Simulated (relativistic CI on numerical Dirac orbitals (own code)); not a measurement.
**Line list: Electric-dipole lines, Sg34+**

Computed by Dirac-Coulomb-Breit CI, KLI orbitals optimised for each configuration, a model potential for QED, unscaled Slater integrals (own radial code, finite nucleus).

Configurations in the expansion (outside the closed core [Kr] 4d10 4f14): 5s²5p⁶5d⁴, 5s²5p⁶5d³5f, 5s²5p⁵5d⁵, 5s²5p⁶5d³5g, 5s²5p⁶5d³6s, 5s²5p⁵5d⁴5f, 5s5p⁶5d⁵, 5s²5p⁶5d²5f6s, 5s²5p⁶5d³6p, 5s²5p⁵5d⁴5g, 5s5p⁶5d⁴5f, 5s²5p⁶5d²6s6p, 5s²5p⁶5d²5f5g, 5s²5p⁶5d³6d, 5s²5p⁶5d³7s, 5s²5p⁶5d²6s², 5s²5p⁶5d5f6s², 5s²5p⁶5d5g6s², 5s²5p⁵5d²5f6s², 5p⁶5d⁶, 5p⁵5d⁷, 5p⁵5d⁶5f. Double excitations out of closed p, d and f shells are left out; levels of such configurations are missing from the list, as are those of other unlisted configurations, and high levels can miss mixing partners. These lack a partner that the ground configuration has and come out too high: 5s²5p⁵5d⁴5g.

| λ vac (Å) | Lower | Upper | A (s⁻¹) | E lower (cm⁻¹) | E upper (cm⁻¹) |
| --- | --- | --- | --- | --- | --- |
| 51.736 | 5s²5p⁶5d⁴ ³H4 [8] | 5s²5p⁶5d³5f ³G°5 [341] | 7.41e+11 | 431563 | 2364460 |
| 51.967 | 5s²5p⁶5d⁴ ³F4 [3] | 5s²5p⁶5d³5f ³G°4 [235] | 1.03e+12 | 231526 | 2155819 |
| 52.057 | 5s²5p⁶5d⁴ ³G4 [14] | 5s²5p⁶5d³5f ¹H°5 [351] | 1.66e+12 | 468547 | 2389523 |
| 52.249 | 5s²5p⁶5d⁴ ⁵D1 [2] | 5s²5p⁶5d³5f ³S°1 [210] | 2.40e+12 | 199973 | 2113902 |
| 52.254 | 5s²5p⁶5d⁴ ⁵D2 [4] | 5s²5p⁶5d³5f ³G°3 [233] | 2.79e+12 | 239089 | 2152805 |
| 52.327 | 5s²5p⁶5d⁴ ³F4 [3] | 5s²5p⁶5d³5f ¹H°5 [229] | 5.74e+12 | 231526 | 2142586 |
| 52.366 | 5s²5p⁶5d⁴ ³F3 [5] | 5s²5p⁶5d³5f ³G°4 [235] | 4.37e+12 | 246194 | 2155819 |
| 52.449 | 5s²5p⁶5d⁴ ³F3 [5] | 5s²5p⁶5d³5f ³G°3 [233] | 2.26e+12 | 246194 | 2152805 |
| 52.455 | 5s²5p⁶5d⁴ ⁵D1 [2] | 5s²5p⁶5d³5f ³P°2 [205] | 1.73e+12 | 199973 | 2106358 |
| 52.486 | 5s²5p⁶5d⁴ ³P0 [1] | 5s²5p⁶5d³5f ³D°1 [117] | 4.92e+12 | 0 | 1905272 |
| 52.524 | 5s²5p⁶5d⁴ ³H5 [10] | 5s²5p⁶5d³5f ³I°6 [333] | 4.52e+12 | 445224 | 2349101 |
| 52.540 | 5s²5p⁶5d⁴ ¹I6 [11] | 5s²5p⁶5d³5f ¹K°7 [338] | 5.78e+12 | 453883 | 2357212 |
| 52.567 | 5s²5p⁶5d⁴ ⁵D1 [2] | 5s²5p⁶5d³5f ⁵D°0 [202] | 5.53e+12 | 199973 | 2102298 |
| 52.604 | 5s²5p⁶5d⁴ ⁵D2 [4] | 5s²5p⁶5d³5f ³F°2 [226] | 3.17e+12 | 239089 | 2140074 |
| 52.648 | 5s²5p⁶5d⁴ ³F3 [13] | 5s²5p⁶5d³5f ³F°4 [340] | 3.25e+12 | 464964 | 2364370 |
| 52.663 | 5s²5p⁶5d⁴ ³H4 [8] | 5s²5p⁶5d³5f ³H°4 [317] | 2.63e+12 | 431563 | 2330430 |
| 52.726 | 5s²5p⁶5d⁴ ⁵D3 [9] | 5s²5p⁶5d³5f ³F°3 [318] | 2.35e+12 | 434723 | 2331307 |
| 52.755 | 5s²5p⁶5d⁴ ³H4 [8] | 5s²5p⁶5d³5f ³I°5 [315] | 1.92e+12 | 431563 | 2327101 |
| 52.764 | 5s²5p⁶5d⁴ ¹I6 [11] | 5s²5p⁶5d³5f ³I°6 [333] | 1.42e+12 | 453883 | 2349101 |
| 52.802 | 5s²5p⁶5d⁴ ³F3 [5] | 5s²5p⁶5d³5f ³F°2 [226] | 1.34e+12 | 246194 | 2140074 |
| 52.873 | 5s²5p⁶5d⁴ ³F2 [15] | 5s²5p⁶5d³5f ³D°3 [339] | 2.34e+12 | 472423 | 2363751 |
| 53.002 | 5s²5p⁶5d⁴ ⁵D2 [6] | 5s²5p⁶5d³5f ⁵P°1 [304] | 4.14e+12 | 423237 | 2309959 |
| 53.039 | 5s²5p⁶5d⁴ ³G4 [14] | 5s²5p⁶5d³5f ³H°5 [335] | 3.36e+12 | 468547 | 2353942 |
| 53.051 | 5s²5p⁶5d⁴ ⁵D1 [2] | 5s²5p⁶5d³5f ⁵P°1 [192] | 2.19e+12 | 199973 | 2084955 |
| 53.068 | 5s²5p⁶5d⁴ ⁵D2 [4] | 5s²5p⁶5d³5f ³D°1 [217] | 3.52e+12 | 239089 | 2123456 |
| 53.128 | 5s²5p⁶5d⁴ ³F4 [3] | 5s²5p⁶5d³5f ³F°4 [208] | 4.08e+12 | 231526 | 2113766 |
| 53.138 | 5s²5p⁶5d⁴ ¹D2 [18] | 5s²5p⁶5d³5f ¹F°3 [361] | 2.35e+12 | 549506 | 2431411 |
| 53.138 | 5s²5p⁶5d⁴ ³H5 [10] | 5s²5p⁶5d³5f ³I°5 [315] | 1.52e+12 | 445224 | 2327101 |
| 53.371 | 5s²5p⁶5d⁴ ³F4 [17] | 5s²5p⁶5d³5f ¹H°5 [351] | 2.00e+12 | 515841 | 2389523 |
| 53.965 | 5s²5p⁶5d⁴ ³H6 [24] | 5s²5p⁶5d³5f ³I°7 [380] | 4.56e+12 | 678017 | 2531059 |
| 54.025 | 5s²5p⁶5d⁴ ⁵D4 [20] | 5s²5p⁶5d³5f ³G°5 [375] | 1.87e+12 | 656799 | 2507806 |
| 54.082 | 5s²5p⁶5d⁴ ⁵D4 [20] | 5s²5p⁶5d³5f ³G°4 [374] | 2.40e+12 | 656799 | 2505850 |
| 54.087 | 5s²5p⁶5d⁴ ³F2 [25] | 5s²5p⁶5d³5f ³G°3 [386] | 2.77e+12 | 697724 | 2546588 |
| 54.094 | 5s²5p⁶5d⁴ ³F4 [17] | 5s²5p⁶5d³5f ³G°5 [341] | 1.72e+12 | 515841 | 2364460 |
| 54.104 | 5s²5p⁶5d⁴ ³G5 [23] | 5s²5p⁶5d³5f ³H°6 [379] | 3.11e+12 | 676166 | 2524470 |
| 54.158 | 5s²5p⁶5d⁴ ³H6 [24] | 5s²5p⁶5d³5f ³H°6 [379] | 1.25e+12 | 678017 | 2524470 |
| 54.355 | 5s²5p⁶5d⁴ ³D3 [26] | 5s²5p⁶5d³5f ¹G°4 [385] | 3.31e+12 | 702210 | 2541965 |
| 54.371 | 5s²5p⁶5d⁴ ³F3 [29] | 5s²5p⁶5d³5f ¹G°4 [400] | 2.69e+12 | 739601 | 2578814 |
| 54.596 | 5s²5p⁶5d⁴ ³G5 [23] | 5s²5p⁶5d³5f ³G°5 [375] | 2.19e+12 | 676166 | 2507806 |
| 55.658 | 5s²5p⁶5d⁴ ⁵D3 [9] | 5s²5p⁶5d³5f ³G°4 [270] | 1.21e+12 | 434723 | 2231396 |
| 55.716 | 5s²5p⁶5d⁴ ¹I6 [11] | 5s²5p⁶5d³5f ³H°6 [281] | 1.84e+12 | 453883 | 2248696 |
| 55.965 | 5s²5p⁶5d⁴ ³G4 [14] | 5s²5p⁶5d³5f ¹G°4 [287] | 1.34e+12 | 468547 | 2255372 |
| 55.986 | 5s²5p⁶5d⁴ ³H5 [10] | 5s²5p⁶5d³5f ³G°4 [270] | 8.86e+11 | 445224 | 2231396 |
| 60.205 | 5s²5p⁶5d⁴ ³H6 [24] | 5s²5p⁶5d³5f ³H°6 [325] | 1.45e+12 | 678017 | 2339010 |
| 61.812 | 5s²5p⁶5d⁴ ¹I6 [11] | 5s²5p⁶5d³5f ³G°5 [187] | 6.39e+11 | 453883 | 2071697 |

Terms are leading LS components. Brackets give the number of a level in order of energy, since labels repeat. The list gives strong lines, with weight on those to low levels, without lines whose two gauges differ by over a factor of 2.5, among the lowest 400 of 10155 levels, so that lines to higher ones, which can be the strongest, are missing. Levels whose partners in the same complex of configurations lie outside the list can be far off, and so can their lines. Rates are taken at the computed energies, electric ones in the length gauge.

At this charge energies of transitions that change n are usually good to better than 1 %, and those within a shell (Δn = 0) to a few per cent. Terms inside the open d or f shell come out 10 to 20 % too wide with unscaled integrals.

LS names give the leading component of a level, which can be under half, so a name can repeat, a term be missing and a line seem to break the LS rules.

Cost: the calculation behind this needed 12 s (wall time) on one thread of Intel Xeon 6975P-C (Granite Rapids). The host was shared with other jobs, which can slow a run.
